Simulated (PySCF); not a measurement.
# Pauling's electronegativity from computed bond energies: partners of Cl

CCSD(T) in PySCF with def2-TZVPP on every atom (core potentials on Ag, Cs, At), for the lowest determinant that a PBE0 search found; no spin–orbit coupling. De of Cl2 is 2.30 eV.

```csv
B,De(B₂) (eV),De(ClB) (eV)
At,1.70,2.14
Na,0.73,4.00
K,0.51,4.08
Ag,1.56,3.03
Cs,0.36,4.16
```

Q: With Δ = De(ClB) − [De(Cl₂) + De(B₂)]/2, give Δ and the electronegativity difference √(Δ/eV).

A: 

```tsv
B	Δ (eV)	√Δ
At	0.14	0.37
Na	2.48	1.58
K	2.67	1.64
Ag	1.10	1.05
Cs	2.83	1.68
```

The rule was made for single bonds and measured bond energies; here it is fed with computed well depths. With the arithmetic mean Δ turns negative when the two homonuclear bonds differ much, as for alkali hydrides.

Correlated steps freeze the inner cores (0 to 10 orbitals); shallow outer-core shells are correlated. Weak bonds: Cs2. Basis-set superposition, not corrected here, can be much of De in a small basis, most of all at correlated wavefunction levels. These are scalar-relativistic numbers at best; spin–orbit coupling would shift them, the dissociation energy most. Where the molecule has an RHF reference, its open-shell atoms are computed with UHF.
